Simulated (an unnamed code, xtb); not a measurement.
# Relative energy of two structures of F2H2Si3

Structure X is a singlet given by its coordinates and structure Y is a singlet given by its coordinates. Both are isolated molecules in the gas phase, relaxed with PBE0-D3(BJ)/def2-SVP.

X (Å):

```xyz
7

F    -1.4216   -0.4052    2.1973
F    -1.5192   -0.7195   -0.3962
Si   -0.6832   -1.2199    0.8951
Si    1.3140   -0.2846    1.4274
Si    0.2960    0.4610    3.2498
H    -1.0521   -2.6476    1.0698
H     2.6372   -0.6067    0.8315
```

Close contacts (Å): F1–Si3 1.70, F2–Si3 1.62, Si3–Si4 2.27, Si4–Si5 2.22, Si3–H6 1.48, Si4–H7 1.49.

Y (Å):

```xyz
7

F    -0.4661   -1.6849    0.5615
F     0.6635    0.1716   -0.6671
Si    0.0355   -0.1656    0.7817
Si   -0.0925    1.3330    2.4199
Si    0.8068   -0.5063    3.2897
H     0.8737   -1.9373    2.8472
H     1.6071   -0.3884    4.5488
```

Close contacts (Å): F1–Si3 1.62, F2–Si3 1.61, Si3–Si4 2.22, Si3–Si5 2.65, Si4–Si5 2.22, Si5–H6 1.50, Si5–H7 1.50.

Energies in hartree; the thermal terms are from PBE0-D3(BJ)/def2-SVP harmonic frequencies (ideal gas, rigid rotor, one conformer each, 298.15 K, 1 atm) and include the zero-point energy:

```
                               X            Y
E, CCSD(T)/def2-SVP  −1067.111435  −1067.116987
    E, MP2/def2-SVP  −1067.050380  −1067.061892
  E, MP2/def2-TZVPP  −1067.812487  −1067.833609
  zero-point energy      0.024088      0.023832
       H(298 K) − E      0.032202      0.031996
       G(298 K) − E     −0.008245     −0.008526
```

Task: Correct the CCSD(T) difference for the basis set by the MP2 change, then work out ΔE, ΔE₀, ΔH and ΔG for X → Y in kcal/mol (1 Eh = 627.51 kcal/mol) and the equilibrium ratio [Y]/[X].

Result: 1. Differences Y − X: CCSD(T) −0.005552, MP2 in the small set −0.011512, MP2 in the large set −0.021122 Eh.
2. ΔE = −0.005552 + (−0.021122 − (−0.011512)) = −0.015162 Eh = −9.51 kcal/mol.
3. ΔE₀ = ΔE + ΔZPE = −0.015162 + (−0.000256) Eh = −9.67 kcal/mol.
4. ΔH = ΔE + (−0.000206) Eh = −9.64 kcal/mol.
5. ΔG = ΔE + (−0.000281) Eh = −9.69 kcal/mol, so ΔS = (ΔH − ΔG)/T = +0.7 J/(mol K).
6. kT = 0.9442 mEh, so K = [Y]/[X] = exp(−ΔG/kT) = exp(+16.36) ≈ 1.3 × 10^7.

Structure Y is favoured at this temperature. An error of 1 kcal/mol in ΔG would change K by a factor of 5.4. The basis-set step is large, which makes the value less sure. HF/def2-SVP gave ΔE the other sign. Mirror images and further conformers aren't counted.

Other levels gave ΔE = −6.3 (PBE0-D3(BJ)/def2-SVP); +2.9 (HF/def2-SVP); −7.2 (MP2/def2-SVP); −3.5 (CCSD(T)/def2-SVP) kcal/mol. The correlated steps freeze 17 core orbitals. Programs: unnamed code.

The unnamed code was a development build.
